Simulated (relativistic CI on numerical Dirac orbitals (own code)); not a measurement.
## Energy levels of Rn⁵¹⁺

These numbers are calculated, not measured: Dirac-Coulomb-Breit CI, orbitals from a KLI potential per configuration, QED by a radiative potential, unscaled Slater integrals (own radial code, finite nucleus).

Configurations in the expansion (outside the closed core [Ar] 3d10): 4s2 4p5, 4s 4p6, 4s2 4p4 4d, 4s2 4p4 4f, 4s 4p5 4d, 4s 4p5 4f, 4p6 4d, 4s2 4p3 4d 4f, 4s 4p4 4d2, 4p6 4f, 4s 4p4 4f2, 4p5 4d2, 4p4 4d3, 4p4 4d2 4f. Double excitations out of closed p, d and f shells are left out; levels of such configurations are missing from the list, as are those of other unlisted configurations, and high levels can miss mixing partners.

The lowest level is 4s2 4p5 2P°_3/2, with 100 % of that term; Hund's rules for 4s2 4p5 give 2P° with J = 3/2, in agreement.

```
No.  Configuration  Term     J   E (eV)    %  Next component (%)      jj configuration (%)
  1        4s2 4p5   2P°   3/2    0.000  100                                 4p3/2^3 (100)
  2     4s2 4p4 4d    4D   3/2  190.518   35               33 2D        4p3/2^2 4d3/2 (99)
  3     4s2 4p4 4d    4D   5/2  194.302   38               23 2F        4p3/2^2 4d3/2 (96)
  4     4s2 4p4 4d    4P   1/2  194.601   49               27 2P        4p3/2^2 4d3/2 (97)
  5     4s2 4p4 4d    2F   7/2  196.821   35               29 4F        4p3/2^2 4d3/2 (99)
  6     4s2 4p4 4d    2D   3/2  208.276   65               19 4F        4p3/2^2 4d3/2 (98)
  7        4s2 4p5   2P°   1/2  209.887   99                            4p1/2 4p3/2^4 (99)
  8     4s2 4p4 4d    2F   7/2  235.299   48               42 4D        4p3/2^2 4d5/2 (99)
  9     4s2 4p4 4d    4F   9/2  236.953   68               32 2G        4p3/2^2 4d5/2 (99)
 10     4s2 4p4 4d    2P   1/2  240.688   56               22 2S        4p3/2^2 4d5/2 (96)
 11     4s2 4p4 4d    2D   5/2  253.422   53               22 4P        4p3/2^2 4d5/2 (99)
 12     4s2 4p4 4d    2P   3/2  260.471   38               34 2D        4p3/2^2 4d5/2 (96)
 13     4s2 4p4 4d    2D   5/2  265.033   55               17 4D        4p3/2^2 4d5/2 (94)
 14         4s 4p6    2S   1/2  347.541   85     7 4s2 4p4 4d 4P                   4s (85)
 15     4s2 4p4 4d    4D   1/2  393.779   80               15 2P  4p1/2 4p3/2^3 4d3/2 (97)
 16     4s2 4p4 4d    4D   3/2  400.068   33               32 4F  4p1/2 4p3/2^3 4d3/2 (97)
 17     4s2 4p4 4d    4F   5/2  404.823   48               37 2F  4p1/2 4p3/2^3 4d3/2 (99)
 18     4s2 4p4 4d    2G   7/2  406.317   59               25 2F  4p1/2 4p3/2^3 4d3/2 (99)
 19     4s2 4p4 4d    2D   5/2  427.901   50               25 2F  4p1/2 4p3/2^3 4d3/2 (97)
 20     4s2 4p4 4d    2P   3/2  428.639   45               24 2D  4p1/2 4p3/2^3 4d3/2 (95)
 21     4s2 4p4 4d    2S   1/2  429.520   35               29 2P  4p1/2 4p3/2^3 4d3/2 (88)
 22     4s2 4p4 4d    4D   7/2  441.323   45               38 4F  4p1/2 4p3/2^3 4d5/2 (99)
 23     4s2 4p4 4d    2P   3/2  445.925   50               19 4P  4p1/2 4p3/2^3 4d5/2 (99)
 24     4s2 4p4 4d    2F   5/2  448.660   46               21 4P  4p1/2 4p3/2^3 4d5/2 (99)
 25     4s2 4p4 4d    2G   9/2  449.500   68               31 4F  4p1/2 4p3/2^3 4d5/2 (99)
 26     4s2 4p4 4d    2D   5/2  452.215   53               28 4P  4p1/2 4p3/2^3 4d5/2 (99)
 27     4s2 4p4 4d    2F   7/2  457.482   74               14 4F  4p1/2 4p3/2^3 4d5/2 (99)
 28     4s2 4p4 4f   2F°   5/2  472.505   41              39 4F°        4p3/2^2 4f5/2 (96)
 29     4s2 4p4 4f   2D°   3/2  475.080   38              34 4D°        4p3/2^2 4f5/2 (94)
 30     4s2 4p4 4f   4F°   7/2  476.918   44              20 2G°        4p3/2^2 4f5/2 (83)
 31     4s2 4p4 4d    2D   3/2  477.532   65               14 2P  4p1/2 4p3/2^3 4d5/2 (93)
 32     4s2 4p4 4f   4D°   1/2  478.534   65              32 2P°        4p3/2^2 4f5/2 (97)
 33     4s2 4p4 4f   2G°   9/2  481.030   33              32 4G°        4p3/2^2 4f5/2 (97)
 34     4s2 4p4 4d    2P   1/2  483.869   67               29 2S  4p1/2 4p3/2^3 4d5/2 (93)
 35     4s2 4p4 4f   2G°   9/2  488.989   50              38 4F°        4p3/2^2 4f7/2 (95)
 36     4s2 4p4 4f   2F°   5/2  490.028   52              23 4D°        4p3/2^2 4f5/2 (74)
 37     4s2 4p4 4f   4G°  11/2  491.277   68              32 2H°       4p3/2^2 4f7/2 (100)
 38     4s2 4p4 4f   2D°   3/2  494.197   45              32 2P°        4p3/2^2 4f7/2 (96)
 39     4s2 4p4 4f   2F°   7/2  499.043   59              21 2G°        4p3/2^2 4f7/2 (84)
 40     4s2 4p4 4f   2D°   5/2  502.509   43              37 2F°        4p3/2^2 4f7/2 (74)
 41     4s2 4p4 4f   2F°   7/2  506.075   59              19 4D°        4p3/2^2 4f7/2 (98)
 42      4s 4p5 4d   4P°   1/2  538.198   90               7 4D°     4s 4p3/2^3 4d3/2 (98)
 43      4s 4p5 4d   4P°   3/2  545.302   59              32 4D°     4s 4p3/2^3 4d3/2 (94)
 44      4s 4p5 4d   4D°   5/2  551.356   43              24 4F°     4s 4p3/2^3 4d3/2 (95)
 45      4s 4p5 4d   4F°   7/2  552.164   47              40 2F°     4s 4p3/2^3 4d3/2 (95)
 46      4s 4p5 4d   2P°   1/2  568.740   68              29 4D°     4s 4p3/2^3 4d3/2 (96)
 47      4s 4p5 4d   2F°   5/2  569.918   59              17 4F°     4s 4p3/2^3 4d3/2 (94)
 48      4s 4p5 4d   2D°   3/2  570.219   48              21 4F°     4s 4p3/2^3 4d3/2 (92)
 49      4s 4p5 4d   4F°   9/2  584.761   97    2 4s2 4p4 4f 2G°     4s 4p3/2^3 4d5/2 (97)
 50      4s 4p5 4d   2D°   5/2  592.975   52              35 4P°     4s 4p3/2^3 4d5/2 (95)
 51      4s 4p5 4d   4D°   7/2  596.258   60              35 2F°     4s 4p3/2^3 4d5/2 (97)
 52      4s 4p5 4d   2D°   3/2  604.676   51              39 2P°     4s 4p3/2^3 4d5/2 (95)
 53      4s 4p5 4d   2F°   7/2  611.857   72              18 4F°     4s 4p3/2^3 4d5/2 (97)
 54      4s 4p5 4d   2D°   5/2  617.339   55              28 2F°     4s 4p3/2^3 4d5/2 (97)
 55      4s 4p5 4d   2P°   1/2  624.549   68              25 4D°     4s 4p3/2^3 4d5/2 (95)
 56      4s 4p5 4d   2P°   3/2  631.187   53              17 4D°     4s 4p3/2^3 4d5/2 (90)
 57     4s2 4p4 4d    2D   3/2  634.140   52               25 4F        4p3/2^4 4d3/2 (97)
 58     4s2 4p4 4d    2D   5/2  664.032   40               18 2F        4p3/2^4 4d5/2 (98)
 59  4s2 4p3 4d 4f    4I   9/2  664.550   30               27 2H    4p3/2 4d3/2 4f5/2 (98)
 60  4s2 4p3 4d 4f    4H   7/2  666.041   29               25 2G    4p3/2 4d3/2 4f5/2 (96)
 61  4s2 4p3 4d 4f    4F   3/2  671.237   25               24 2D    4p3/2 4d3/2 4f5/2 (95)
 62  4s2 4p3 4d 4f    4D   1/2  671.270   43               30 2P    4p3/2 4d3/2 4f5/2 (96)
 63  4s2 4p3 4d 4f    2F   5/2  671.709   21               20 4F    4p3/2 4d3/2 4f5/2 (93)
 64  4s2 4p3 4d 4f    4G   5/2  672.107   48               23 6H    4p3/2 4d3/2 4f5/2 (99)
 65  4s2 4p3 4d 4f    2I  11/2  672.677   20               20 4I    4p3/2 4d3/2 4f5/2 (89)
 66  4s2 4p3 4d 4f    2G   7/2  674.685   22               19 4H    4p3/2 4d3/2 4f5/2 (91)
 67     4s2 4p4 4f   4F°   3/2  677.061   72              19 2D°  4p1/2 4p3/2^3 4f5/2 (95)
 68  4s2 4p3 4d 4f    4G   7/2  677.700   24               17 4H    4p3/2 4d3/2 4f5/2 (77)
 69  4s2 4p3 4d 4f    4G   5/2  679.158   27               21 2F    4p3/2 4d3/2 4f5/2 (91)
 70  4s2 4p3 4d 4f    4F   3/2  680.569   39               20 2D    4p3/2 4d3/2 4f5/2 (87)
```

Energies count from the lowest computed level; ° marks odd parity. Filled j subshells are mostly left out of the jj labels.

The mean weight of the leading LS term, summed over parents, in these 70 levels is 52 %, and that of the leading jj configuration (from the same eigenvectors) 95 %, so jj coupling describes them better and the LS labels are nominal.

At this charge energies of transitions that change n are usually good to better than 1 %, and those within a shell (Δn = 0) to a few per cent.

LS names give the leading component of a level, which can be under half, so a name can repeat, a term be missing and a line seem to break the LS rules.

Cost: the run behind this needed 1.4 s on one thread of Arm Neoverse V2. The host was shared with other jobs.
